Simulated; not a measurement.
Reactions of H8Si2Sn (`[SiH3][SiH2][SnH3]`).

Isolated molecules relaxed with PBE0-D4/def2-TZVP; ΔE leaves out vibrations. CBS: MP2 limit from def2 TZ/QZ plus the TZ coupled-cluster correction, frozen cores. This one scheme is used for every species. DFT in def2-TZVPP. No spin–orbit coupling; open shells (•) take unrestricted orbitals. def2 core potentials past Kr. For Sn outer-core shells are correlated without core-valence functions, which leaves a few kJ/mol of doubt a bond. Each species was taken in one conformer, which may not be the lowest.

| reaction | CCSD(T)/CBS(def2) (eV) |
| --- | --- |
| `[SiH3][SiH2][SnH3]` + `N=C=O` → `O=C=[N][SnH3]` + `[SiH3][SiH3]` | ? |
| `[SiH3][SiH2][SnH3]` + `NBS` → `NB(S)[SiH2][SiH3]` + `[SnH4]` | 0.53 |
| `[SiH3][SiH2][SnH3]` + HCl → `Cl[SiH2][SnH3]` + SiH₄ | -0.81 |
| `[SiH3][SiH2][SnH3]` → `[SiH2][SiH3]`• + `[SnH3]`• | 3.06 |

Fill in the missing values. (Best estimate.)

The program gave: `[SiH3][SiH2][SnH3]` + `N=C=O` → `O=C=[N][SnH3]` + `[SiH3][SiH3]`: -0.13 eV.

Largest T1 diagnostic: 0.018, for `N=C=O`.

Wall-clock times of runs on species here (2 to 13 atoms): PBE0-D4/def2-TZVPP single point (12 runs), 0.2 to 4.6 s each; PBE0-D4/def2-TZVP vibrational analysis (11 runs), 1.5 s to 2.3 min each. They ran on 2 to 4 threads of various AMD EPYC and Arm Neoverse processors (where recorded). Some hosts were shared with other jobs. The program was a development build.
